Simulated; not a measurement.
The numbers below are computed, except where a source is named.
No LXXVI, configuration [Ar] 3d9 (the NIST ground configuration). Level of theory: Dirac Kohn-Sham, relativistic LDA (MacDonald-Vosko exchange, VWN5 correlation), spin-unpolarised, spherical densities, finite nucleus; open shells fill j = l - 1/2 first; Fermi nuclear charge, rms radius 5.9 fm (estimated from 0.836 A^(1/3) + 0.57 fm) (a radial shooting solver on a logarithmic mesh with Libxc functionals).

Radial electron density D(r) = 4 pi r^2 rho(r):

r (bohr),D(r) (e/bohr)
0.000784,29.92
0.0008839,34.56
0.0009887,39.43
0.001115,45.25
0.001247,51.29
0.001406,58.43
0.001585,66.26
0.001773,74.19
0.001999,83.31
0.002236,92.32
0.002521,102.4
0.00282,112.0
0.003179,122.4
0.003556,131.8
0.004009,141.4
0.004521,149.9
0.005056,156.7
0.005701,162.1
0.006377,165.3
0.00719,166.4
0.008042,165.3
0.009067,162.0
0.01014,157.4
0.01143,151.6
0.01289,146.1
0.01442,142.4
0.01626,141.2
0.01819,143.5
0.0205,150.0
0.02293,159.4
0.02586,171.4
0.02892,182.2
0.03261,190.5
0.03677,192.8
0.04113,188.3
0.04637,177.1
0.05186,163.4
0.05848,149.7
0.06541,141.9
0.07375,141.5
0.08249,147.7
0.093,156.7
0.1049,160.8
0.1173,154.9
0.1322,135.7
0.1479,108.4
0.1668,75.34
0.1865,47.28
0.2103,24.70
0.2352,11.54
0.2652,4.254
0.2991,1.270
0.3345,0.3324
0.3771,0.06138
0.4218,0.009745
0.4756,0.0009887

D(r) has 3 maxima, at r = 0.00713, 0.0359, 0.104 bohr, and minima at 0.0160, 0.0697 bohr, inside which lie 2.16, 11.08 electrons.

Run time: the run behind this took 0.06 s on one thread (processor not recorded).
